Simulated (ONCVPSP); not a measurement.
**Wu-Cohen ONCV dataset for Sb (Z = 51), fully relativistic all-electron reference.**

Input for ONCVPSP 4.0.1:

```
# ATOM AND REFERENCE CONFIGURATION
# atsym  z   nc   nv     iexc    psfile
  Sb 51.00    6    5  -118130      upf
#
#   n    l    f
    1    0    2.00
    2    0    2.00
    2    1    6.00
    3    0    2.00
    3    1    6.00
    3    2   10.00
    4    0    2.00
    4    1    6.00
    4    2   10.00
    5    0    2.00
    5    1    3.00
#
# PSEUDOPOTENTIAL AND OPTIMIZATION
# lmax
    2
#
#   l,   rc,      ep,       ncon, nbas, qcut
    0    1.35    0.00    3    7   10.00
    1    1.20    0.00    4    9   13.60
    2    1.30    0.00    3    8   12.60
#
# LOCAL POTENTIAL
# lloc, lpopt,  rc(5),   dvloc0
    4    5    0.75    2.00
#
# VANDERBILT-KLEINMAN-BYLANDER PROJECTORs
# l, nproj, debl
    0    2    0.60
    1    2    0.80
    2    2    2.50
#
# MODEL CORE CHARGE
# icmod, fcfact, rcfact
    3    2.25    1.10
#
# LOG DERIVATIVE ANALYSIS
# epsh1, epsh2, depsh
   -7.00    5.00    0.04
#
# OUTPUT GRID
# rlmax, drl
    6.00    0.01
#
# TEST CONFIGURATIONS
# ncnf
    4
# nvcnf
#   n    l    f
    5
    4    0    2.00
    4    1    6.00
    4    2   10.00
    5    0    2.00
    5    1    2.00
#
    5
    4    0    2.00
    4    1    6.00
    4    2   10.00
    5    0    2.00
    5    1    1.00
#
    5
    4    0    2.00
    4    1    6.00
    4    2   10.00
    5    0    2.00
    5    1    0.00
#
    5
    4    0    2.00
    4    1    6.00
    4    2   10.00
    5    0    1.00
    5    1    3.00
#
```

Command:

```bash
oncvpspr.x < Sb.dat > Sb.out
```

Resulting log (shortened: citation, most of the input echo, consistency checks and plot data are left out):

```
ONCVPSP  (Optimized Norm-Conservinng Vanderbilt PSeudopotential)
relativistic version 4.0.1

#   n    l    f        energy (Ha)
    1    0    2.00    -1.1128086D+03
    2    0    2.00    -1.6928051D+02
    2    1    6.00    -1.4914115D+02    -1.5839651D+02
    3    0    2.00    -3.3181311D+01
    3    1    6.00    -2.7021928D+01    -2.8729282D+01
    3    2   10.00    -1.8794481D+01    -1.9149317D+01
    4    0    2.00    -5.4586383D+00
    4    1    6.00    -3.6355835D+00    -3.9523962D+00
    4    2   10.00    -1.2090674D+00    -1.2548510D+00
    5    0    2.00    -4.7317741D-01
    5    1    3.00    -1.7096625D-01    -1.9374463D-01

Reference configufation results
  iterations    26
  all-electron total energy (Ha)   -6.48273610D+03

Begin loop to  construct optimized pseudo wave functions
and semi-local pseudopoentials for all angular momenta

Calculating optimized projector #   1

 for l=   0

    Fraction of norm inside rc  0.968249
    Optimizing pswf for qcut=  10.00 a_B^-1,  ecut=  49.96 Ha
    Residual kinetic energy error=  7.96D-07 Ha

    Energy error per electron        Cutoff
         Ha          eV             Ha
         0.01000     0.27211       26.27
         0.00100     0.02721       34.03
         0.00010     0.00272       39.83
         0.00001     0.00027       44.40

Calculating optimized projector #   2

 for l=   0

    Fraction of norm inside rc  0.098787
    Optimizing pswf for qcut=  10.00 a_B^-1,  ecut=  49.96 Ha
    Residual kinetic energy error=  6.90D-07 Ha

    Energy error per electron        Cutoff
         Ha          eV             Ha
         0.01000     0.27211       23.03
         0.00100     0.02721       32.75
         0.00010     0.00272       39.38
         0.00001     0.00027       44.59

Calculating optimized projector #   1

 for l=   1

    Fraction of norm inside rc  0.869964
    Optimizing pswf for qcut=  13.60 a_B^-1,  ecut=  92.43 Ha
    Residual kinetic energy error=  2.32D-08 Ha

    Energy error per electron        Cutoff
         Ha          eV             Ha
         0.01000     0.27211       41.69
         0.00100     0.02721       55.92
         0.00010     0.00272       66.70
         0.00001     0.00027       75.23

Calculating optimized projector #   2

 for l=   1

    Fraction of norm inside rc  0.033006
    Optimizing pswf for qcut=  13.60 a_B^-1,  ecut=  92.43 Ha
    Residual kinetic energy error=  8.59D-09 Ha

    Energy error per electron        Cutoff
         Ha          eV             Ha
         0.01000     0.27211       16.02
         0.00100     0.02721       45.53
         0.00010     0.00272       59.83
         0.00001     0.00027       70.78

Calculating optimized projector #   1

 for l=   1

    Fraction of norm inside rc  0.891695
    Optimizing pswf for qcut=  13.60 a_B^-1,  ecut=  92.43 Ha
    Residual kinetic energy error=  2.38D-08 Ha

    Energy error per electron        Cutoff
         Ha          eV             Ha
         0.01000     0.27211       40.29
         0.00100     0.02721       55.37
         0.00010     0.00272       66.43
         0.00001     0.00027       75.09

Calculating optimized projector #   2

 for l=   1

    Fraction of norm inside rc  0.035711
    Optimizing pswf for qcut=  13.60 a_B^-1,  ecut=  92.43 Ha
    Residual kinetic energy error=  1.26D-08 Ha

    Energy error per electron        Cutoff
         Ha          eV             Ha
         0.01000     0.27211       16.89
         0.00100     0.02721       45.42
         0.00010     0.00272       60.62
         0.00001     0.00027       71.51

   Wellstate for l =  2  n =  6 kap= -3
     eigenvalue =   1.2909
     asymptotic potential =   1.7909
     half-point radius =  4.4000

Calculating optimized projector #   1

 for l=   2

    Fraction of norm inside rc  0.771500
    Optimizing pswf for qcut=  12.61 a_B^-1,  ecut=  79.52 Ha
    Residual kinetic energy error=  8.88D-09 Ha

    Energy error per electron        Cutoff
         Ha          eV             Ha
         0.01000     0.27211       38.04
         0.00100     0.02721       48.04
         0.00010     0.00272       56.72
         0.00001     0.00027       63.77

Calculating optimized projector #   2

 for l=   2

    Fraction of norm inside rc  0.044558
    Optimizing pswf for qcut=  12.61 a_B^-1,  ecut=  79.52 Ha
    Residual kinetic energy error=  4.57D-09 Ha

    Energy error per electron        Cutoff
         Ha          eV             Ha
         0.01000     0.27211       30.28
         0.00100     0.02721       41.62
         0.00010     0.00272       51.70
         0.00001     0.00027       60.51

   Wellstate for l =  2  n =  6 kap=  2
     eigenvalue =   1.2451

Calculating optimized projector #   1

 for l=   2

    Fraction of norm inside rc  0.781591
    Optimizing pswf for qcut=  12.61 a_B^-1,  ecut=  79.52 Ha
    Residual kinetic energy error=  1.11D-08 Ha

    Energy error per electron        Cutoff
         Ha          eV             Ha
         0.01000     0.27211       38.66
         0.00100     0.02721       48.68
         0.00010     0.00272       57.30
         0.00001     0.00027       64.36

Calculating optimized projector #   2

 for l=   2

    Fraction of norm inside rc  0.044019
    Optimizing pswf for qcut=  12.61 a_B^-1,  ecut=  79.52 Ha
    Residual kinetic energy error=  5.85D-09 Ha

    Energy error per electron        Cutoff
         Ha          eV             Ha
         0.01000     0.27211       30.79
         0.00100     0.02721       42.24
         0.00010     0.00272       52.35
         0.00001     0.00027       60.89

Construct Vanderbilt / Kleinmman-Bylander projectors

B matrix Hermiticity error, ll=  0  kap= -1
   1   2    1.0312D-03

  Orthonormal projector coefficients  2.5265E+01  3.3989E+00

B matrix Hermiticity error, ll=  1  kap= -2
   1   2    4.9438D-04

  Orthonormal projector coefficients  2.0529E+01  2.8540E+00

B matrix Hermiticity error, ll=  1  kap=  1
   1   2    5.7427D-04

  Orthonormal projector coefficients  1.9982E+01  2.9311E+00

B matrix Hermiticity error, ll=  2  kap= -3
   1   2   -3.1595D-04

  Orthonormal projector coefficients  8.8180E+00  1.2817E+00

B matrix Hermiticity error, ll=  2  kap=  2
   1   2   -3.2380D-04

  Orthonormal projector coefficients  8.8443E+00  1.3448E+00

 Orthonormal scalar projector coefficients, l =  1
  2.0338E+01  2.8866E+00  1.9306E-03  9.2368E-05

 Orthonormal spin-orbit projector coefficients, l =  1
  7.4592E-01 -4.7296E-01  4.2757E-02 -2.7761E-03

 Orthonormal scalar projector coefficients, l =  2
  8.8265E+00  1.3081E+00  8.9023E-04  8.8235E-06

 Orthonormal spin-orbit projector coefficients, l =  2
 -1.2772E-01  7.9636E-02  1.2660E-02 -3.1303E-04

Model core correction analysis
  based on d2Exc/dn_idn_j

d2excae - all-electron derivatives

   -2.686533D-02   -2.453073D-02   -1.879903D-02   -2.278309D-03
   -1.220456D-03
   -2.453077D-02   -2.316369D-02   -1.874067D-02   -2.645804D-03
   -1.317641D-03
   -1.879909D-02   -1.874070D-02   -1.753864D-02   -5.078801D-03
   -2.502740D-03
   -2.278321D-03   -2.645799D-03   -5.078674D-03   -1.851991D-02
   -1.493739D-02
   -1.220467D-03   -1.317648D-03   -2.502722D-03   -1.493742D-02
   -1.617923D-02

d2excps - pseudofunction derivatives with no core correction

   -4.551237D-02   -3.583552D-02   -2.665321D-02   -4.305885D-03
   -1.939302D-03
   -3.583614D-02   -3.400031D-02   -2.747146D-02   -3.770853D-03
   -1.924513D-03
   -2.665356D-02   -2.747157D-02   -2.519208D-02   -6.730239D-03
   -3.339112D-03
   -4.306412D-03   -3.770874D-03   -6.729906D-03   -2.413288D-02
   -1.937851D-02
   -1.939399D-03   -1.924555D-03   -3.339106D-03   -1.937818D-02
   -2.144026D-02

rms 2nd derivative error    6.850318E-03

rmatch, rhocmatch    0.5213   48.8507

Teter function model core charge with specified parameters

d2excps - pseudofunction derivatives with core correction

   -3.781456D-02   -3.378572D-02   -2.584726D-02   -3.356995D-03
   -1.764609D-03
   -3.378580D-02   -3.300708D-02   -2.696275D-02   -3.531435D-03
   -1.844824D-03
   -2.584741D-02   -2.696286D-02   -2.490528D-02   -6.640793D-03
   -3.299337D-03
   -3.357064D-03   -3.531449D-03   -6.640458D-03   -2.401538D-02
   -1.935800D-02
   -1.764653D-03   -1.844863D-03   -3.299332D-03   -1.935767D-02
   -2.143390D-02

rms 2nd derivative error    5.603579E-03

Pseudoatom total energy -240.091633

Diagnostic tests using Vanderbilt-Kleinman-Bylander pseudopotentials
  relativistic with J = L +/- 1/2 projectors

   l  kap   rcore       rmatch      e in        delta e    norm test   slope test

   0  -1   1.3576995   1.3989222  -5.4586383   0.0000073   1.0002827   1.0002562
   0  -1   1.3576995   1.3989222  -0.4731774   0.0000147   1.0000736   1.0000472

   1  -2   1.2046033   1.2411777  -3.6355835  -0.0000170   1.0002428   1.0002719
   1   1   1.2046033   1.2411777  -3.9523962   0.0000022   1.0002650   1.0002664
   1  -2   1.2046033   1.2411777  -0.1709662   0.0000106   1.0001043   1.0000861
   1   1   1.2046033   1.2411777  -0.1937446   0.0000287   1.0001523   1.0001359

   2  -3   1.3020205   1.3415526  -1.2090674  -0.0000153   1.0001708   1.0002259
   2   2   1.3020205   1.3415526  -1.2548510   0.0000139   1.0001859   1.0001855
   2  -3   1.3020205   1.3415526   1.2909326   0.0000616   1.0004498   1.0004498
   2   2   1.3020205   1.3415526   1.2857850   0.0000727   1.0004503   1.0004503

Diagnostic tests using Vanderbilt-Kleinman-Bylander pseudopotentials
  relativistic with scalar and spin-orbit non-local projectors

   l  kap   rcore       rmatch      e in        delta e    norm test   slope test

   0  -1   1.3576995   1.3989222  -5.4586383   0.0000073   1.0002827   1.0002562
   0  -1   1.3576995   1.3989222  -0.4731774   0.0000147   1.0000736   1.0000472

   1  -2   1.2046033   1.2411777  -3.6355835  -0.0003784   1.0002574   1.0001991
   1   1   1.2046033   1.2411777  -3.9523962  -0.0003489   1.0002742   1.0002010
   1  -2   1.2046033   1.2411777  -0.1709662   0.0000055   1.0000396   1.0000769
   1   1   1.2046033   1.2411777  -0.1937446   0.0000254   1.0001212   1.0001317

   2  -3   1.3020205   1.3415526  -1.2090674  -0.0002307   1.0001960   1.0001126
   2   2   1.3020205   1.3415526  -1.2548510  -0.0002029   1.0002113   1.0000784
   2  -3   1.3020205   1.3415526   1.2909326  -0.0001418   1.0004132   1.0004132
   2   2   1.3020205   1.3415526   1.2857850  -0.0001197   1.0004125   1.0004125

Ghost test for J = L + 1/2

 Testing for bound ghosts
   n   l    E NL Schr. Eq   E Basis Diag.   E Cutoff

   1   0       -5.458631       -5.458629    103.61
   2   0       -0.473163       -0.429579    103.61

   2   1       -3.635601       -3.635590    273.28
   3   1       -0.170956        0.056019    273.28

   3   2       -1.209083       -1.208620    203.58

 Testing for highly-localized positive-energy ghosts
       l    <radius>/rc     E Basis Diag.   E Cutoff

       0        0.672922        3.438142    103.61  WARNING - GHOST(+)

Ghost test for J = L - 1/2

 Testing for bound ghosts
   n   l    E NL Schr. Eq   E Basis Diag.   E Cutoff

   1   0       -5.458631       -5.458629    103.61
   2   0       -0.473163       -0.429579    103.61

   2   1       -3.952394       -3.952387    273.28
   3   1       -0.193716        0.006266    273.28

   3   2       -1.254837       -1.254440    203.58

 Testing for highly-localized positive-energy ghosts
       l    <radius>/rc     E Basis Diag.   E Cutoff

       0        0.672922        3.438142    103.61  WARNING - GHOST(+)

Test configuration 0

   n   l kap    f        eae           eps        diff
   1   0  -1  2.0000-1112.80860123
   2   0  -1  2.0000 -169.28050556
   2   1  -2  4.0000 -149.14114911
   2   1   1  2.0000 -158.39651461
   3   0  -1  2.0000  -33.18131139
   3   1  -2  4.0000  -27.02192822
   3   1   1  2.0000  -28.72928189
   3   2  -3  6.0000  -18.79448093
   3   2   2  4.0000  -19.14931673
   4   0  -1  2.0000   -5.45863826   -5.45863094    7.32E-06
   4   1  -2  4.0000   -3.63558353   -3.63560052   -1.70E-05
   4   1   1  2.0000   -3.95239621   -3.95239405    2.16E-06
   4   2  -3  6.0000   -1.20906742   -1.20908274   -1.53E-05
   4   2   2  4.0000   -1.25485098   -1.25483705    1.39E-05
   5   0  -1  2.0000   -0.47317741   -0.47316274    1.47E-05
   5   1  -2  2.0000   -0.17096625   -0.17095563    1.06E-05
   5   1   1  1.0000   -0.19374463   -0.19371596    2.87E-05

    Total energies and differences
      AE_ref= -6.48273610E+03  AE_tst= -6.48273610E+03  dif=  0.00E+00
      PS_ref= -2.40091633E+02  PS_tst= -2.40091633E+02  dif= -1.42E-13
      PSP excitation error=  1.42E-13

Test configuration 1

   n   l kap    f        eae           eps        diff
   1   0  -1  2.0000-1113.12660150
   2   0  -1  2.0000 -169.59694886
   2   1  -2  4.0000 -149.45776327
   2   1   1  2.0000 -158.71319611
   3   0  -1  2.0000  -33.49719454
   3   1  -2  4.0000  -27.33781817
   3   1   1  2.0000  -29.04519893
   3   2  -3  6.0000  -19.11034910
   3   2   2  4.0000  -19.46519255
   4   0  -1  2.0000   -5.77351687   -5.77349151    2.54E-05
   4   1  -2  4.0000   -3.95033215   -3.95031046    2.17E-05
   4   1   1  2.0000   -4.26720269   -4.26715706    4.56E-05
   4   2  -3  6.0000   -1.52279720   -1.52278713    1.01E-05
   4   2   2  4.0000   -1.56867510   -1.56863429    4.08E-05
   5   0  -1  2.0000   -0.76186055   -0.76183527    2.53E-05
   5   1  -2  1.3333   -0.43415236   -0.43413082    2.15E-05
   5   1   1  0.6667   -0.46179502   -0.46175150    4.35E-05

    Total energies and differences
      AE_ref= -6.48273610E+03  AE_tst= -6.48242848E+03  dif=  3.08E-01
      PS_ref= -2.40091633E+02  PS_tst= -2.39784036E+02  dif=  3.08E-01
      PSP excitation error=  2.20E-05

Test configuration 2

   n   l kap    f        eae           eps        diff
   1   0  -1  2.0000-1113.49898026
   2   0  -1  2.0000 -169.96618859
   2   1  -2  4.0000 -149.82732852
   2   1   1  2.0000 -159.08289404
   3   0  -1  2.0000  -33.86524685
   3   1  -2  4.0000  -27.70587913
   3   1   1  2.0000  -29.41332062
   3   2  -3  6.0000  -19.47838320
   3   2   2  4.0000  -19.83324371
   4   0  -1  2.0000   -6.13924047   -6.13928022   -3.98E-05
   4   1  -2  4.0000   -4.31569930   -4.31562620    7.31E-05
   4   1   1  2.0000   -4.63272199   -4.63262795    9.40E-05
   4   2  -3  6.0000   -1.88600175   -1.88594379    5.80E-05
   4   2   2  4.0000   -1.93206765   -1.93197734    9.03E-05
   5   0  -1  2.0000   -1.08587747   -1.08584700    3.05E-05
   5   1  -2  0.6667   -0.73055063   -0.73051320    3.74E-05
   5   1   1  0.3333   -0.76342787   -0.76336452    6.33E-05

    Total energies and differences
      AE_ref= -6.48273610E+03  AE_tst= -6.48183833E+03  dif=  8.98E-01
      PS_ref= -2.40091633E+02  PS_tst= -2.39193921E+02  dif=  8.98E-01
      PSP excitation error=  5.89E-05

Test configuration 3

   n   l kap    f        eae           eps        diff
   1   0  -1  2.0000-1113.91612911
   2   0  -1  2.0000 -170.37836295
   2   1  -2  4.0000 -150.24000501
   2   1   1  2.0000 -159.49577863
   3   0  -1  2.0000  -34.27549735
   3   1  -2  4.0000  -28.11613974
   3   1   1  2.0000  -29.82368177
   3   2  -3  6.0000  -19.88861349
   3   2   2  4.0000  -20.24350221
   4   0  -1  2.0000   -6.54561959   -6.54582677   -2.07E-04
   4   1  -2  4.0000   -4.72144660   -4.72130569    1.41E-04
   4   1   1  2.0000   -5.03873551   -5.03858726    1.48E-04
   4   2  -3  6.0000   -2.28822095   -2.28808494    1.36E-04
   4   2   2  4.0000   -2.33458277   -2.33441281    1.70E-04
   5   0  -1  2.0000   -1.43411637   -1.43408980    2.66E-05
   5   1  -2  0.0000   -1.04979502   -1.04979502    0.00E+00
   5   1   1  0.0000   -1.08828521   -1.08828521    0.00E+00

    Total energies and differences
      AE_ref= -6.48273610E+03  AE_tst= -6.48093784E+03  dif=  1.80E+00
      PS_ref= -2.40091633E+02  PS_tst= -2.38293494E+02  dif=  1.80E+00
      PSP excitation error=  1.18E-04

Test configuration 4

   n   l kap    f        eae           eps        diff
   1   0  -1  2.0000-1113.18173276
   2   0  -1  2.0000 -169.65081332
   2   1  -2  4.0000 -149.51147196
   2   1   1  2.0000 -158.76690186
   3   0  -1  2.0000  -33.55174861
   3   1  -2  4.0000  -27.39233429
   3   1   1  2.0000  -29.09971729
   3   2  -3  6.0000  -19.16479213
   3   2   2  4.0000  -19.51963022
   4   0  -1  2.0000   -5.82767474   -5.82860481   -9.30E-04
   4   1  -2  4.0000   -4.00409563   -4.00431781   -2.22E-04
   4   1   1  2.0000   -4.32110711   -4.32144090   -3.34E-04
   4   2  -3  6.0000   -1.57426509   -1.57426254    2.55E-06
   4   2   2  4.0000   -1.62031530   -1.62029922    1.61E-05
   5   0  -1  1.0000   -0.79215447   -0.79221944   -6.50E-05
   5   1  -2  2.0000   -0.45793544   -0.45792339    1.20E-05
   5   1   1  1.0000   -0.48670794   -0.48668148    2.65E-05

    Total energies and differences
      AE_ref= -6.48273610E+03  AE_tst= -6.48210690E+03  dif=  6.29E-01
      PS_ref= -2.40091633E+02  PS_tst= -2.39462416E+02  dif=  6.29E-01
      PSP excitation error= -1.92E-05
```

The run took about 5.3 s on one core of a shared server CPU.
